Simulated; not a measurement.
`[F][GeH2][SiH3]` + `C[Se]B(F)F` → `C[Se][GeH2][F]` + `FB(F)[SiH3]`  (redistribution)

Calculated with an electronic-structure code (gas phase, PBE0-D4/def2-TZVP geometries, no zero-point term in ΔE). CCSD(T)/CBS is the MP2 limit (def2-TZVPP, def2-QZVPP) plus CCSD(T) − MP2 in def2-TZVPP, frozen cores. DFT in def2-TZVPP. HSE06 is defined as in plane-wave codes. For Ge, Se outer-core shells are correlated without core-valence functions, which leaves a few kJ/mol of doubt a bond. Scalar relativity is left out up to krypton. Each species was taken in one conformer, which may not be the lowest.

| level | ΔE (kcal/mol) | difference from CCSD(T)/CBS |
| --- | --- | --- |
| B97M-V | 7.9 | 1.7 |
| r2SCAN0-D4 | 7.0 | 0.8 |
| HSE06-D4 | 6.7 | 0.5 |
| r2SCAN | 7.2 | 1.0 |
| PBE0 | 6.7 | 0.5 |
| r2SCANh | 7.2 | 1.0 |
| r2SCAN0 | 7.0 | 0.8 |
| CCSD/def2-SVP | 7.0 | 0.8 |
| CCSD(T)/def2-SVP | 7.0 | 0.8 |
| MP2/def2-TZVPP | 6.4 | 0.2 |
| CCSD(T)/CBS | 6.2 | 0 |

Largest T1 diagnostic among the species: 0.014.

In def2-TZVPP, CCSD(T) changes the Hartree–Fock value by +1.4 kcal/mol (the triples alone add +0.0 kcal/mol) and MP2 changes it by +1.5 kcal/mol. At CCSD(T), def2-SVP lies +0.8 kcal/mol from the extrapolated value and def2-TZVPP +0.2 kcal/mol. Leaving LDA and LC-ωPBE aside and taking each functional with its dispersion term where it has one, the values, not all of them listed here, spread over 2.2 kcal/mol, from BHLYP-D4 to B97M-V. LDA lies +1.1 kcal/mol from PBE without D4.

CCSD(T)/CBS has its own doubt, a few kJ/mol and more with outer-core shells, so smaller differences from it don't rank the levels.

Wall times of runs on species here (7 to 9 atoms): LC-wPBE/def2-TZVPP single point (2 runs), 2.1 to 2.2 s each on 4 threads; r2SCAN0-D4/def2-TZVPP single point (4 runs), 3.5 to 4.4 s each on 2 to 4 threads; MP2/def2-QZVPP single point (4 runs), 11 to 25 s each on 2 to 4 threads; PBE0-D4/def2-TZVP vibrational analysis (4 runs), 59 s to 1.8 min each on 2 to 4 threads. They ran on various AMD EPYC, Arm Neoverse and Intel Xeon processors (where recorded). Some hosts were shared, and the program was a development build.
